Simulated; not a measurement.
Effect of the nuclear size on neutral roentgenium, [Rn] 5f14 6d10 7s1. All-electron calculation, Dirac Kohn-Sham, BLYP, spin-unpolarised, spherical densities, finite nucleus; Fermi nuclear charge, rms radius 6.05 fm. Program: a radial shooting solver on a logarithmic mesh with Libxc functionals. The rms radius is varied about that value; shifts are against it.

rms radius (fm)  total energy shift (eV)  density at nucleus (e/bohr^3)  1s1/2 shift (meV)  2s1/2 shift (meV)  6s1/2 shift (meV)  6p1/2 shift (meV)  7s1/2 shift (meV)  6d5/2 shift (meV)  7p1/2 (empty) shift (meV)
5.0052                              -792                        3.8e+07            -283000             -59700               -296              -42.4              -30.9               5.48                      -1.26
5.447                               -460                       3.52e+07            -164000             -34600               -172              -24.6              -17.9               3.18                     -0.732
6.0522                                 0                      3.199e+07              0.000              0.000              0.000              0.000              0.000              0.000                      0.000
6.2459                               148                      3.109e+07              53000              11100               55.3               7.97               5.75              -1.03                      0.237
7.2687                               937                      2.709e+07             335000              70500                349               50.7               36.3              -6.49                       1.51

Slopes of the eigenvalues against <r^2> in GHz/fm^2, as finite differences over the two radii next to the reference (eigenvalue slopes, not the field-shift constants of lines): 1s1/2 5630000, 2s1/2 1180000, 6s1/2 5870, 6p1/2 844, 7s1/2 612, 6d5/2 -109, 7p1/2 (empty) 25.1.

Timing: 5 timed runs behind this took 0.18 to 0.22 s of wall time each (median 0.2 s), on one thread (processor not recorded).
